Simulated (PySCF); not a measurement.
## C 1s core levels and what the atom is bonded to

Gas-phase molecules, one conformer each, relaxed by PBE0-D3(BJ)/def2-SVP with no frequency check. Core levels by delta-SCF with SCAN, pcX-2 on the ionised atom and pcseg-1 elsewhere, spin-free X2C; energies from the vacuum level.

The core-hole state of CC(Cl)(Cl)[O][GeH3] is spin-contaminated (⟨S²⟩ 0.79 against 0.75 for a pure doublet), so that value and differences from it are less sure.

| structure (SMILES) | C bonded to | mean electronegativity of these (Pauling) | C 1s (eV) |
| --- | --- | --- | --- |
| [SiH3]OC([SiH3])([SiH3])Cl | 1 Cl + 1 O + 2 Si | 2.60 | 292.80 |
| O[C](Cl)([GeH3])[GeH3] | 1 Cl + 2 Ge + 1 O | 2.65 | 292.86 |
| CC(Cl)(Cl)C(F)(F)F | 2 C + 2 Cl | 2.86 | ? |
| C#CC(O[SiH3])O[SiH3] | 1 C + 2 O + 1 H | 2.91 | 294.76 |
| ClC(Cl)[O][GeH3] | 2 Cl + 1 O + 1 H | 2.99 | 295.28 |
| CC(F)(Cl)C[SiH3] | 2 C + 1 Cl + 1 F | 3.06 | 294.68 |
| CC(Cl)(Cl)[O][GeH3] | 1 C + 2 Cl + 1 O | 3.08 | 295.13 |
| [SiH3]OC(O[SiH3])O[SiH3] | 3 O + 1 H | 3.13 | 295.52 |

Question: Fit a straight line to the complete rows and predict the core level of C in CC(Cl)(Cl)C(F)(F)F, bonded to 2 C + 2 Cl.

Answer: E = 279.523 + 5.111·χ (7 points, rms 0.31 eV, correlation 0.957). At 2.86 this gives 294.14 eV; the calculation itself gave 294.72 eV, so the fit is off by 0.58.

For scale, for CC(Cl)(Cl)C(F)(F)F: run time: 59 s on 1 thread of Intel Xeon Platinum 8375C (x86_64), shared host, peak memory 0.66 GiB, launched as `OMP_NUM_THREADS=1 python cluster_run.py task.json out`.
